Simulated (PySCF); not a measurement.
Choosing a molecule for a target property.

All species are isolated and taken at one optimised geometry, non-relativistic unless stated. Electronic properties by PySCF.

Dipoles, sizes and rotational constants follow the conformer. The torsions of the flexible species, by atom-mapped SMILES:
- `[CH:1]#[C:2][CH2:3][S:4][SiH2:5][C:6]([F:7])([F:8])[F:9]`: C2–C3–S4–Si5 -61°, C3–S4–Si5–C6 -176°, S4–Si5–C6–F7 6°
- `[CH3:1][O:2][C:3](=[O:4])[c:5]1[n:6][n:7][cH:8][o:9]1`: C1–O2–C3–O4 0°, O2–C3–C5–N6 0°
- `[N:1]#[C:2][CH2:3][CH:4]1[CH:5]=[CH:6]1`: C2–C3–C4–C5 85°
- `[CH2:1]=[CH:2][N:3]([CH3:4])[SiH2:5][PH2:6]`: C1–C2–N3–C4 -1°, C2–N3–Si5–P6 -1°, H–P6–Si5–N3 -78°, H–P6–Si5–N3 -171°
- `[CH3:1]/[CH:2]=[CH:3]\[CH2:4][C:5]([F:6])([F:7])[Cl:8]`: C2–C3–C4–C5 114°, C3–C4–C5–F6 63°
- `[CH2:1]=[C:2]([F:3])[CH2:4][N:5]1[SiH2:6][NH:7][SiH2:8]1`: C1–C2–C4–N5 -100°, C2–C4–N5–Si6 -78°
- `[H]/[N:6]=[CH:5]\[C:3]([C:2]#[CH:1])=[CH2:4]`: C2–C3–C5–N6 0°

Problem. Wanted: smallest rotational constant between 0.94 GHz and 1.5 GHz (GFN2-xTB) and electronic spatial extent ⟨r²⟩ about the centre of nuclear charge above 1170 bohr² (CAM-B3LYP/def2-SVPD), at GFN2-xTB geometries. Which candidate meets both?
A. `N(C)([SiH2]P)C=C`
B. `C#CCS[SiH2]C(F)(F)F`
C. `COC(=O)c1nnco1`
D. `N#CCC1C=C1`
E. `C/C=C\CC(F)(F)Cl`
F. `C=C1C=C1Cl`
G. `C=C(F)CN1[SiH2]N[SiH2]1`

Solution. E. Computed values:
```
                species  smallest rotational constant  electronic spatial extent ⟨r²⟩ about the centre of nuclear charge
    C#CCS[SiH2]C(F)(F)F                     0.530 GHz                                                         2018 bohr²
C=C(F)CN1[SiH2]N[SiH2]1                     0.833 GHz                                                         1429 bohr²
         COC(=O)c1nnco1                     0.903 GHz                                                         1206 bohr²
       C/C=C\CC(F)(F)Cl                     0.973 GHz                                                         1257 bohr²
       N(C)([SiH2]P)C=C                     1.050 GHz                                                         1130 bohr²
             N#CCC1C=C1                     1.943 GHz                                                          609 bohr²
             C=C1C=C1Cl                     2.017 GHz                                                          568 bohr²
```

Problem. Wanted: lowest singlet excitation above 5.5 eV (TDDFT CAM-B3LYP/def2-SVPD) and static isotropic polarisability below 73 au (CAM-B3LYP/def2-SVPD), at GFN2-xTB geometries. Which candidate meets both?
A. `C=C1C=C1Cl`
B. `C/C=C\CC(F)(F)Cl`
C. `C#CCS[SiH2]C(F)(F)F`
D. `COC(=O)c1nnco1`
E. `C=C(F)CN1[SiH2]N[SiH2]1`
F. `N#CCC1C=C1`
G. `N(C)([SiH2]P)C=C`

Solution. F. Computed values:
```
                species  lowest singlet excitation  static isotropic polarisability
             C=C1C=C1Cl                    4.72 eV                          61.3 au
         COC(=O)c1nnco1                    4.95 eV                          69.2 au
C=C(F)CN1[SiH2]N[SiH2]1                    5.15 eV                          96.5 au
    C#CCS[SiH2]C(F)(F)F                    5.43 eV                          93.9 au
       N(C)([SiH2]P)C=C                    5.56 eV                          99.8 au
             N#CCC1C=C1                    6.43 eV                          57.5 au
       C/C=C\CC(F)(F)Cl                    7.14 eV                          76.0 au
```

Problem. Wanted: dipole moment between 3 D and 4 D (CAM-B3LYP/def2-SVPD) and HOMO energy above -9.6 eV (CAM-B3LYP/def2-SVPD), at GFN2-xTB geometries. Which candidate meets both?
A. `C=C1C=C1Cl`
B. `COC(=O)c1nnco1`
C. `C#CCS[SiH2]C(F)(F)F`
D. `N#CCC1C=C1`

Solution. C. Computed values:
| species | dipole moment | HOMO energy |
| --- | --- | --- |
| COC(=O)c1nnco1 | 1.25 D | -9.85 eV |
| C=C1C=C1Cl | 1.51 D | -7.59 eV |
| C#CCS[SiH2]C(F)(F)F | 3.75 D | -8.91 eV |
| N#CCC1C=C1 | 4.50 D | -9.26 eV |

Problem. Wanted: lowest triplet excitation (Tamm–Dancoff) between 4 eV and 4.2 eV (TDA CAM-B3LYP/def2-SVPD) and HOMO–LUMO gap above 8 eV (CAM-B3LYP/def2-SVPD), at GFN2-xTB geometries. Which candidate meets both?
A. `C#CCS[SiH2]C(F)(F)F`
B. `C=CN(C)[SiH2]P`
C. `C=C1C=C1Cl`
D. `COC(=O)c1nnco1`
E. `[H]/N=C\C(=C)C#C`
F. `FC(C/C=C\C)(Cl)F`

Solution. D. Computed values:
```
            species  lowest triplet excitation (Tamm–Dancoff)  HOMO–LUMO gap
   [H]/N=C\C(=C)C#C                                   3.19 eV        8.07 eV
         C=C1C=C1Cl                                   3.46 eV        7.95 eV
     COC(=O)c1nnco1                                   4.14 eV        8.85 eV
     C=CN(C)[SiH2]P                                   4.26 eV        8.32 eV
   FC(C/C=C\C)(Cl)F                                   4.43 eV        9.97 eV
C#CCS[SiH2]C(F)(F)F                                   4.93 eV        9.19 eV
```

Time and hardware: 8 timed runs behind this (TDDFT CAM-B3LYP/def2-SVPD; inputs of 8 to 17 atoms) needed 11 s to 1.9 min of wall time each (median 44 s), on one thread of various Arm Neoverse and Intel Xeon processors (where recorded). Some hosts were shared with other jobs, which can slow a run.
